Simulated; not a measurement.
Two members of one family (Series TiF3X), computed with an electronic-structure code in the gas phase. A negative affinity means that the extra electron isn't bound at that geometry and level; within about 0.2 eV of zero the sign isn't settled. Binding counts from free atoms in the multiplicity of their measured ground term, without zero-point energy. Sets without diffuse functions give affinities that are too small. Names give formal oxidation states. A dash marks a value that wasn't run or was left out as unsound. The structures are stationary points that may keep the symmetry of their start. Remarks come from the PBE and PBE0 runs and from stability tests at other levels; not every state was tested. A HOMO above zero means that the electron is unbound at that level and held by the basis, or that self-interaction error raises the level; the energy of removing that electron tells which. HOMO above LUMO (over both spins in singlets and doublets, within one spin in higher multiplets; at PBE or PBE0), or a gap under 0.15 eV within one spin, warns that the state may not be the lowest or that an electron is smeared out.

First: Ti(OtBu)F3 (singlet, charge 0, r2SCAN-D4/def2-SVP geometry).

Cartesian coordinates in Å:
```
Ti 2.1498 -1.1004 -0.9393
O 0.7546 -0.6306 -0.0010
C -0.4195 0.1513 0.2687
C -1.3761 -0.0433 -0.9051
C -1.0110 -0.3781 1.5717
C 0.0244 1.6064 0.4005
H -2.3023 0.5314 -0.7475
H -0.9106 0.2976 -1.8437
H -1.6377 -1.1058 -1.0153
H -1.2765 -1.4413 1.4688
H -1.9200 0.1859 1.8365
H -0.2841 -0.2785 2.3915
H 0.5063 1.9475 -0.5297
H 0.7464 1.7145 1.2238
H -0.8397 2.2563 0.6051
F 3.0365 -2.3549 -0.0967
F 3.1551 0.3131 -1.1844
F 1.6046 -1.6712 -2.5040
```

| level | HOMO (eV) | LUMO (eV) | gap (eV) | vertical EA (eV) | binding per atom (eV) |
| --- | --- | --- | --- | --- | --- |
| PBE-D4/def2-SVP | -7.39 | -2.77 | 4.62 | -0.56 | 4.62 |
| PBE-D4/def2-TZVP | -7.58 | -2.99 | 4.59 | – | – |
| PBE-D4/def2-TZVPD | -7.58 | -2.99 | 4.59 | – | – |
| PBE0-D4/def2-SVP | -9.02 | -2.06 | 6.96 | -0.16 | 4.45 |
| PBE0-D4/def2-TZVPD | -9.08 | -2.05 | 7.03 | – | 4.41 |

Metal–donor distances: 1 × O 1.75 Å, 3 × F 1.75 Å. Remarks: HOMO above zero (-1 doublet).

Second: Ti(NEt2)F3 (singlet, charge 0, r2SCAN-D4/def2-SVP geometry).

```
atom   x (Å)   y (Å)   z (Å)
 Ti1   0.721   1.773  -1.154
  N2   0.184   0.344  -0.114
  C3   0.798  -0.165   1.103
  C4  -0.021   0.119   2.359
  C5  -0.971  -0.363  -0.662
  C6  -0.602  -1.651  -1.390
  H7   1.794   0.298   1.199
  H8   0.973  -1.255   1.001
  H9  -0.160   1.203   2.494
 H10  -1.017  -0.349   2.315
 H11   0.493  -0.277   3.249
 H12  -1.704  -0.556   0.145
 H13  -1.492   0.320  -1.362
 H14   0.079  -1.430  -2.227
 H15  -0.105  -2.368  -0.719
 H16  -1.503  -2.138  -1.794
 F17  -0.621   2.913  -1.260
 F18   0.998   1.140  -2.777
 F19   2.157   2.443  -0.406
```

What does the change do? Estimate second minus first.


| level | Δ HOMO (eV) | Δ LUMO (eV) | Δ gap (eV) | Δ vertical EA (eV) | Δ binding per atom (eV) |
| --- | --- | --- | --- | --- | --- |
| PBE-D4/def2-SVP | 1.58 | -0.06 | -1.64 | 0.02 | -0.14 |
| PBE-D4/def2-TZVP | 1.58 | -0.05 | -1.63 | – | – |
| PBE-D4/def2-TZVPD | 1.59 | -0.04 | -1.63 | – | – |
| PBE0-D4/def2-SVP | 1.78 | 0.07 | -1.71 | 0.20 | -0.13 |
| PBE0-D4/def2-TZVPD | 1.78 | 0.06 | -1.72 | – | -0.13 |

Metal–donor distances: 1 × N 1.85 Å, 3 × F 1.75 to 1.76 Å. Remarks: HOMO above zero (-1 doublet), gap within one spin near zero at PBE or PBE0 (-1 doublet).

Wall time of the runs with 18 to 19 atoms in the input: PBE-D4/def2-SVP single point (4 runs), 3.7 to 18 s each; PBE-D4/def2-TZVPD single point (2 runs), 12 to 13 s each; PBE0-D4/def2-TZVP single point (2 runs), 13 to 14 s each; PBE0-D4/def2-SVP single point (4 runs), 5.5 to 24 s each; PBE-D4/def2-TZVP single point (6 runs), 6.5 to 38 s each; PBE0-D4/def2-TZVPD single point (2 runs), 21 to 22 s each; r2SCAN-D4/def2-SVP relaxation (2 runs), 58 to 75 s each. They ran on 4 threads of Arm Neoverse V1 or Arm Neoverse V2. Launch command: `dft run in.yaml --threads 4 --pin off --events-out ev --progress --plain --max-ram 4787MiB`. Each time covers all that its run computed. The hosts were shared, and the program was a development build.
